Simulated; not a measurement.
A nudged elastic band was laid between two geometries of C4H11AlClF (18 atoms, charge 0, multiplicity 1).

Level of theory: RKS PBE-D4/6-31G*.

```json
{
 "movable images": "7",
 "climbing image": "yes",
 "spring": "5.0 eV/Å²",
 "optimiser": "quadratic models (default)",
 "start path": "through a guess of the saddle point",
 "force threshold": "0.05 eV/Å",
 "iteration limit": "60",
 "end points": "relaxed"
}
```

Image 0:

```xyz
18
Properties=species:S:1:pos:R:3
Al -0.009 0.229 -0.162
F -0.129 0.516 1.562
C 1.779 0.541 -0.926
H 1.911 -0.160 -1.774
H 1.786 1.549 -1.386
C 2.953 0.405 0.064
H 3.929 0.584 -0.424
H 2.866 1.124 0.898
H 2.991 -0.604 0.509
C -1.744 0.120 -1.087
H -2.427 -0.513 -0.488
H -2.204 1.130 -1.078
C -1.656 -0.406 -2.534
H -2.645 -0.432 -3.028
H -0.998 0.222 -3.160
H -1.251 -1.434 -2.569
Cl 0.256 -2.184 0.983
H 0.074 -1.061 1.725
```

Image 8:

```xyz
18
Properties=species:S:1:pos:R:3
Al 0.076 -0.102 -0.299
F -0.141 0.437 1.636
C 1.816 0.624 -0.870
H 2.037 0.204 -1.873
H 1.708 1.715 -1.036
C 2.996 0.346 0.082
H 3.950 0.742 -0.313
H 2.838 0.810 1.072
H 3.131 -0.737 0.249
C -1.695 0.103 -1.134
H -2.461 -0.353 -0.478
H -1.954 1.178 -1.201
C -1.762 -0.540 -2.538
H -2.759 -0.423 -3.001
H -1.030 -0.089 -3.233
H -1.550 -1.625 -2.498
Cl 0.294 -2.116 0.724
H -0.013 -0.546 1.839
```

Task: What changes between the two ends?

Result: Bonds broken: Cl17–H18. Bonds formed: F2–H18.

Task: Give the energies along the band, and the barrier.

Result: The run converged. The highest image is number 2 of 0 to 8, 0.015 eV above the first end and 0.087 eV above the last; the last end lies 0.071 eV below the first. A vibrational analysis at the climbing image gives one clearly imaginary mode, 252i cm⁻¹: a first-order saddle point. The orbitals stay closed-shell, which can raise the energy where a bond breaks towards radicals; this wasn't checked here.

```
image  path coordinate (Å)  energy (eV)  Cl17–H18 (Å)  F2–H18 (Å)
    0                 0.00        0.000          1.36        1.60
    1                 0.49       -0.002          1.36        1.60
    2                 0.98        0.015          1.48        1.30
    3                 1.18       -0.019          1.66        1.12
    4                 1.37       -0.062          1.85        1.03
    5                 1.57       -0.070          1.94        1.01
    6                 1.77       -0.072          1.95        1.01
    7                 1.96       -0.073          1.95        1.01
    8                 2.15       -0.071          1.95        1.01
```

Task: What is the geometry of the highest image?

Result: 
```xyz
18
Properties=species:S:1:pos:R:3:forces:R:3
Al 0.016 0.154 -0.209 0.00 0.00 0.00
F -0.151 0.466 1.582 0.00 0.00 0.00
C 1.800 0.642 -0.882 0.00 0.00 0.00
H 1.954 0.122 -1.848 0.00 0.00 0.00
H 1.785 1.721 -1.139 0.00 0.00 0.00
C 2.974 0.345 0.071 0.00 0.00 0.00
H 3.947 0.635 -0.368 0.00 0.00 0.00
H 2.872 0.892 1.025 0.00 0.00 0.00
H 3.032 -0.729 0.317 0.00 0.00 0.00
C -1.720 0.167 -1.134 0.00 0.00 0.00
H -2.481 -0.294 -0.476 0.00 0.00 0.00
H -2.047 1.217 -1.274 0.00 0.00 0.00
C -1.689 -0.559 -2.495 0.00 0.00 0.00
H -2.670 -0.533 -3.003 0.00 0.00 0.00
H -0.956 -0.105 -3.187 0.00 0.00 0.00
H -1.413 -1.623 -2.381 0.00 0.00 0.00
Cl 0.219 -2.066 0.872 0.00 0.00 0.00
H 0.007 -0.826 1.657 0.00 -0.01 0.00
```

Task: What are the harmonic wavenumbers there?

Result: 252i, 22, 37, 78, 104, 111, 137, 219, 228, 245, 301, 326, 496, 540, 584, 629, 668, 773, 904, 917, 940, 951, 978, 1011, 1015, 1205, 1211, 1231, 1235, 1393, 1393, 1421, 1432, 1434, 1483, 1487, 1493, 1495, 2948, 2957, 2967, 2971, 2989, 3003, 3030, 3035, 3043, 3053 cm⁻¹.

The band took 32 iterations and about 30 core-minutes.

The run took 8.8 min on 4 threads of Arm Neoverse V1 (shared host), peak memory 0.22 GiB.
